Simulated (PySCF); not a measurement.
**Dipole moment and polarisability of 1,1,1-trifluoropentane**

Species: 1,1,1-trifluoropentane, C₅H₉F₃.
Structure used (GFN2-xTB), in Å, numbered top down from 1:
```xyz
17
C5H9F3 angstrom
C     -2.536   -0.277    0.199
C     -1.280    0.576    0.067
C     -0.024   -0.290    0.000
C      1.239    0.565   -0.107
C      2.480   -0.299   -0.167
F      3.603    0.435   -0.251
F      2.621   -1.079    0.916
F      2.486   -1.121   -1.228
H     -2.494   -0.881    1.101
H     -2.635   -0.942   -0.656
H     -3.421    0.353    0.249
H     -1.348    1.187   -0.835
H     -1.208    1.252    0.922
H     -0.085   -0.953   -0.865
H      0.037   -0.912    0.896
H      1.220    1.176   -1.011
H      1.339    1.221    0.760
```

Level: PBE0/def2-SVPD (PySCF), static field, nuclei fixed, core orbitals frozen in the response. The polarisability tensor in these axes (au):

```
x   75.28  0.64 -1.30
y    0.64 60.52 -0.14
z   -1.30 -0.14 57.62
```

Question: Diagonalise the tensor; give its mean and Δα, where Δα² is half the sum of the squared differences of the eigenvalues.

Answer: Principal values 57.52, 60.50 and 75.40 au; mean 64.47 au = 9.55 Å³ = 10.63 × 10⁻⁴⁰ C²·m²/J; Δα = 16.59 au (26 % of the mean).

Question: What is the dipole moment, and where does it point?

Answer: (-2.41, 1.24, 0.13) D, 2.71 D in size, pointing from the negative to the positive side. Measured along this direction, the outermost atoms are F6 at the negative end and H11 at the positive end.

Question: Sum over states: ᾱ = Σ f/ω², ω in Eh. What share falls to these 8 lowest TDDFT singlets (eV, f)? 8.95, 0.0002; 9.04, 0.0060; 9.37, 0.0003; 9.60, 0.0441; 9.64, 0.0285; 9.79, 0.0358; 9.91, 0.0157; 9.94, 0.0939.

Answer: They add up to 1.74 au, 2.7 % of the 64.47 au; the largest single term is 0.70 au, from the state at 9.94 eV. Terms in order: 0.00, 0.05, 0.00, 0.35, 0.23, 0.28, 0.12, 0.70 au. Higher excitations give the rest. The strengths listed sum to 0.224.

Question: Molar refractivity from α?

Answer: Lorentz–Lorenz: R = (4π/3)N_A α = 2.5225 cm³/(mol·Å³) × 9.55 Å³ = 24.1 cm³/mol, in the limit of long wavelengths.

Question: Give the principal axes and the span of the nuclei along them.

Answer: Largest value along (1.00, 0.04, -0.07), where the nuclei span 7.04 Å; middle along (-0.05, 1.00, -0.03), 2.50 Å; least along (0.07, 0.03, 1.00), 2.15 Å. The response follows the extents in order.

One conformer (not necessarily the lowest) at the GFN2-xTB geometry, without solvent, vibrations or thermal averaging.

These values come from a run that also computed excited states. Hardware: one thread of an Arm Neoverse V1, no GPU (shared host). Cost: 63 s.
